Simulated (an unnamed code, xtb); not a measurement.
Final energies of C2H8Ge2 (drawn as C=[CH][GeH2][GeH3]), multiplicity 1 in kcal/mol relative to the start "every atom displaced at random, sigma 0.45 A", each level at its own relaxed geometry (xtb for GFN2-xTB, else the unnamed code in def2-TZVP; the unnamed code runs restricted). A star marks a level that ends at another structure (bonds, symmetry or shape) than PBE0. A few starts can't show that the lowest structure is among them.

The structure taken as zero, at PBE0/def2-TZVP:

```xyz
12

C     -2.2748    -0.7824     0.2000
C     -1.2300    -0.5153    -0.5747
Ge     0.0168     0.9315    -0.2265
Ge     2.2293     0.0714     0.2864
H     -2.9498    -1.6072    -0.0128
H     -2.5066    -0.1895     1.0803
H     -1.0465    -1.1435    -1.4439
H      0.1172     1.8485    -1.4620
H     -0.5196     1.7547     0.9601
H      2.1945    -0.7773     1.5685
H      3.2297     1.2224     0.4894
H      2.7397    -0.8132    -0.8648
```
Charge 0, spin multiplicity 1.

Some of these ends are very flat (a mode under 20 cm⁻¹), so their symmetry is not resolved and earns no star.

```tsv
start	ends at PBE0 as	GFN2-xTB	PBE	PBE0
H9 moved onto C1	C/[CH]=[GeH]/[GeH3] (Cs)	11.2*	10.0	(withheld)
H10 moved onto C2	complex of C2H4 + Ge2H4 (closest contact C···Ge 2.8 Å) (C1)	3.0*	27.1	(withheld)
every atom displaced at random, sigma 0.45 A	same bonds (C1)	0.0	0.0	0.0
```

Question: Estimate the withheld PBE0 energies.

Answer: 
- H9 moved onto C1, PBE0: 12.1
- H10 moved onto C2, PBE0: 32.4

* H9 moved onto C1, GFN2-xTB: C/[CH]=[GeH]/[GeH3] (C1); against PBE0: C–Ge 1.84 against 1.79 Å; sorted bond angles differing by up to 13°; C–C–Ge–Ge torsions 154° against 180°.
* H10 moved onto C2, GFN2-xTB: complex of C2H4 + Ge2H4 (closest contact C···Ge 2.6 Å), C=C.[GeH2]=[GeH2] (C1).
